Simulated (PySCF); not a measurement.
Al(H)2(OH)(OMe2) (C2H9AlO2), SMILES COC.[OH][AlH2] (of its parts, which are bonded in the computed structure), neutral, multiplicity 1.

Geometry: PBE0-D3(BJ)/def2-SVP. The structure was generated by enumeration; whether it is a known compound was not checked.

Two levels are set side by side: TDDFT-PBE/def2-SVPD (PySCF) and TDDFT-PBE0/def2-SVPD (PySCF). Vertical, same geometry. The lowest singlet is HOMO→LUMO 99 % with PBE and HOMO→LUMO+1 84 % with the other functional; states are paired by order. Differences are taken from unrounded values.

| quantity | TDDFT-PBE0 |
|---|---|
| lowest singlet excitation (eV) | 6.37 |
| lowest triplet excitation (TDA) (eV) | 5.96 |

What does TDDFT-PBE give, and how far is it from TDDFT-PBE0? (The exact figures need the calculation; the answer reports its results.)


| quantity | TDDFT-PBE | TDDFT-PBE minus TDDFT-PBE0 |
|---|---|---|
| lowest singlet excitation (eV) | 5.47 | -0.90 |
| lowest triplet excitation (TDA) (eV) | 5.34 | -0.62 |

A lower first singlet is the usual sign of a functional without exact exchange. Differences between two approximate levels are no errors against the true value.

Rough cost on one machine, each run with all the roots and properties that it gave: TDDFT-PBE0 against TDDFT-PBE about 4 times.
